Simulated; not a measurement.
Species: the francium ion Fr14+. Configuration: [Xe] 4f14 5d5.

Calculated with a radial shooting solver on a logarithmic mesh with Libxc functionals: non-relativistic Kohn-Sham, LB94 model potential, spin-polarised, spherical densities, point nucleus; open shells are filled with parallel spins first (spin-orbit coupling, left out, can overturn this in heavy ions); relativity is left out, which matters for an element this heavy.

Energy parts (eV):
kinetic: 611005.45
electron-nucleus: -1431938.95
Hartree: 221465.59
(The LB94 potential has no energy functional, so no total or exchange-correlation energy is given.)

Orbitals (lengths in bohr, moments of r in powers of bohr; r(max) is where P^2 peaks):
orbital	occ.	eigenvalue (eV)	r(max)	<r^4>	<1/r>
1s down	1	-89884.06	0.01154	4.093e-07	86.48
1s up	1	-89884.00	0.01154	4.093e-07	86.48
2s up	1	-15612.19	0.06252	0.00006461	20.46
2s down	1	-15611.68	0.06252	0.00006461	20.46
2p up	3	-15088.80	0.04841	0.00004014	20.52
2p down	3	-15088.54	0.04841	0.00004014	20.52
3s up	1	-4039.054	0.1696	0.002113	8.010
3s down	1	-4038.874	0.1696	0.002113	8.010
3p up	3	-3784.446	0.1591	0.001843	7.978
3p down	3	-3784.137	0.1591	0.001843	7.977
3d up	5	-3307.557	0.1242	0.001192	7.925
3d down	5	-3306.897	0.1243	0.001193	7.924
4s up	1	-1160.997	0.3734	0.04295	3.573
4s down	1	-1160.485	0.3735	0.04311	3.568
4p up	3	-1045.840	0.3707	0.04475	3.497
4p down	3	-1045.341	0.3709	0.04492	3.493
4d up	5	-831.7973	0.3594	0.04812	3.344
4d down	5	-831.3435	0.3596	0.04833	3.340
4f up	7	-537.9388	0.3086	0.05415	3.091
4f down	7	-537.6541	0.3086	0.05429	3.089
5s up	1	-422.1581	0.7745	0.7410	1.664
5s down	1	-420.9818	0.7714	0.7290	1.677
5p up	3	-378.4020	0.8010	0.8862	1.584
5p down	3	-376.9321	0.7973	0.8717	1.597
5d up	5	-301.8729	0.8657	1.328	1.416
5d down	0	-299.8918	0.8607	1.310	1.428
6s up	0	-218.3398	1.472	7.593	0.9142
6s down	0	-216.6204	1.473	7.708	0.9080
6p up	0	-200.0910	1.546	9.268	0.8728
6p down	0	-198.5686	1.548	9.426	0.8664

The highest occupied level is 5d up at -301.87 eV. The density falls to 0.001 e/bohr^3 at r = 2.08 bohr. The spin density at the nucleus is -3.852 e/bohr^3 (1s 0.185, 2s -1.797, 3s 0.953, 4s 3.618, 5s -6.810). Summed over all electrons, <r^2> = 17.25 bohr^2, which gives a Langevin (diamagnetic) susceptibility term of -13.7 x 10^-6 cm^3/mol. For comparison, the ionisation energy in NIST's Atomic Spectra Database is 293 eV (theoretical). In exact Kohn-Sham theory the highest level is minus the ionisation energy, but local and semilocal functionals leave it too shallow, through self-interaction and a potential that decays too fast; potentials with the right tail come closer. Spin moment in Bohr magnetons: 5. The electron density at the nucleus is 4.745e+05 e/bohr^3.

The run behind this took 0.38 s on one thread (processor not recorded).
